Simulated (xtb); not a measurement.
Someone meant to run GFN2-xTB run with xtb on C$_{4}$H$_{4}$N, doublet, at a GFN2-xTB geometry, atoms displaced at random by about 0.06 Å a coordinate.

The xtb input:
```
$ xtb mol.xyz --gfn 2 --chrg 0 --uhf 1 --ohess --iterations 3 --json

# file mol.xyz
9

H     -0.01878360     0.19310601     2.04547422
N     -0.00668831     0.05617072     1.07991334
C      0.07893865     1.18621453     0.38575938
C      0.01547488    -1.03893676     0.24471702
C      0.10177948     0.74492445    -1.01548847
C     -0.00197981    -0.63313129    -1.05344627
H      0.08276784     2.11834279     0.76478800
H     -0.14252123    -1.99199478     0.64364392
H      0.00157070    -1.38779050    -1.81873486
```

Output, abridged:

```
          :  Broyden damping             0.4000000          :
          :  net charge                          0          :
          :  unpaired electrons                  1          :
          ...................................................

 iter      E             dE          RMSdq      gap      omega  full diag
   1    -13.5416027 -0.135416E+02  0.442E+00    4.53       0.0  T
   2    -13.6051059 -0.635031E-01  0.323E+00    3.09       1.0  T
   3    -13.6148433 -0.973743E-02  0.185E+00    3.77       1.0  T

   *** convergence criteria cannot be satisfied within 3 iterations ***

         #    Occupation            Energy/Eh            Energy/eV
      -------------------------------------------------------------
         1        2.0000           -0.6641847             -18.0734
       ...           ...                  ...                  ...
         7        2.0000           -0.5070118             -13.7965
         8        2.0000           -0.4788494             -13.0302
         9        2.0000           -0.4666732             -12.6988
        10        2.0000           -0.4469282             -12.1615
        11        2.0000           -0.3953078             -10.7569
ERROR STOP

Error termination. Backtrace:
        12        2.0000           -0.3541074              -9.6358
        13        1.0000           -0.3261845              -8.8759 (HOMO)
        14                         -0.1876882              -5.1073 (LUMO)
        15                         -0.1405406              -3.8243
        16                          0.0520775               1.4171
        17                          0.1300554               3.5390
        18                          0.2089058               5.6846
       ...                                ...                  ...
        24                          0.6697046              18.2236
      -------------------------------------------------------------
                  HL-Gap            0.1384963 Eh            3.7687 eV
             Fermi-level           -0.2985411 Eh           -8.1237 eV

########################################################################
[ERROR] Program stopped due to fatal error
-3- Single point calculation terminated
-2- xtb_calculator_singlepoint: Electronic structure method terminated
-1- scf: Self consistent charge iterator did not converge
########################################################################

abnormal termination of xtb
```

Task: Why isn't this the intended calculation, and what should change?

Result: --iterations 3 is too few SCF cycles. The run doesn't converge: `-1- scf: Self consistent charge iterator did not converge`. Mend: leave the default.
```diff
-$ xtb mol.xyz --gfn 2 --chrg 0 --uhf 1 --ohess --iterations 3 --json
+$ xtb mol.xyz --gfn 2 --chrg 0 --uhf 1 --ohess --json
```
The mended run converges and, as --ohess asks, optimises the geometry, ending at a total energy of -13.39563 Eh. The E column of the SCF iterations is the electronic energy alone, without the repulsion term; at the optimised geometry it is -13.61691 Eh.
